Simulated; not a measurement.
Results of a calculation; reference values are marked as such.
All-electron atom: He+ in 1s1 (the NIST ground configuration). Level of theory: scalar-relativistic Kohn-Sham, PBEsol, spin-polarised, spherical densities, finite nucleus; open shells are filled with parallel spins first; Gaussian nuclear charge, rms radius 1.6755 fm (a radial shooting solver on a logarithmic mesh with Libxc functionals).

Radial electron density D(r) = 4 pi r^2 rho(r):

r (bohr),D(r) (e/bohr)
0.046,0.05603
0.04983,0.06475
0.05355,0.07366
0.05801,0.08489
0.06234,0.09634
0.06753,0.1107
0.07258,0.1253
0.07862,0.1435
0.08449,0.1618
0.09153,0.1845
0.09836,0.2073
0.1066,0.2354
0.1145,0.2632
0.124,0.2972
0.1333,0.3306
0.1444,0.3709
0.1552,0.4100
0.1681,0.4567
0.1807,0.5013
0.1957,0.5535
0.2103,0.6026
0.2278,0.6588
0.2448,0.7103
0.2652,0.7677
0.285,0.8185
0.3088,0.8729
0.3318,0.9187
0.3595,0.9646
0.3863,1.000
0.4185,1.031
0.4497,1.051
0.4872,1.061
0.5236,1.060
0.5672,1.045
0.6095,1.020
0.6603,0.9778
0.7096,0.9285
0.7686,0.8621
0.826,0.7934
0.8948,0.7097
0.9616,0.6300
1.042,0.5397
1.119,0.4596
1.213,0.3747
1.303,0.3043
1.412,0.2345
1.517,0.1803
1.644,0.1303
1.766,0.09417
1.913,0.06317
2.056,0.04248
2.228,0.02612
2.394,0.01614
2.593,0.008957
2.787,0.005008
3.019,0.002467

D(r) has 1 maximum, at r = 0.499 bohr.

The run behind this took 0.03 s on one thread (processor not recorded).
